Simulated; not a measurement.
AsH$_{4}$NO$_{2}$Si (`O[SiH]1N[As]1O`). The species carries charge 0 and has multiplicity 1.

```xyz
9

O    -0.856   -1.656   -0.298
Si    0.613   -0.994   -0.033
N     0.844    0.263    1.062
As    0.858    1.237   -0.560
O    -0.939    1.376   -0.900
H    -1.536   -0.994   -0.472
H     1.587   -2.099   -0.061
H     0.662    0.591    1.996
H    -1.234    2.276   -0.735
```

Problem. List the harmonic frequencies (cm⁻¹, unscaled) at PBE0-D4/def2-TZVP. (Estimate.)

Solution. Computed: 102, 186, 249, 290, 331, 390, 425, 465, 549, 612, 682, 811, 849, 934, 945, 983, 1014, 2281, 3645, 3833, 3866.

Problem. Is this a minimum?

Solution. Yes, all 21 modes are real.

Problem. Give the ideal-gas thermochemistry at 298.15 K and 1 bar (rigid rotor, harmonic oscillator; point group C1, symmetry number 1).

Solution. Zero-point energy 140.2 kJ/mol; H(298) − E = 161.3 kJ/mol; entropy 348.4 J/(mol·K), of which translation 171.6, rotation 114.6, vibration 62.2; G(298) − E = 57.4 kJ/mol.

Problem. And at 400, 500, 600, 800 and 1000 K?

Solution. 
```tsv
T (K)	H − E (kJ/mol)	S (J/mol/K)	G − E (kJ/mol)
400	173.8	384.3	20.0
500	187.6	415.1	-20.0
600	202.4	442.1	-62.9
800	234.1	487.6	-156.0
1000	267.7	525.1	-257.4
```

Wall-clock times of runs on this molecule (9 atoms): PBE0-D4/def2-TZVP relaxation, 47 s; PBE0-D4/def2-TZVP vibrational analysis, 2.3 min. They ran on 4 threads of Arm Neoverse V2. The hosts were shared with other jobs. The program was a development build.
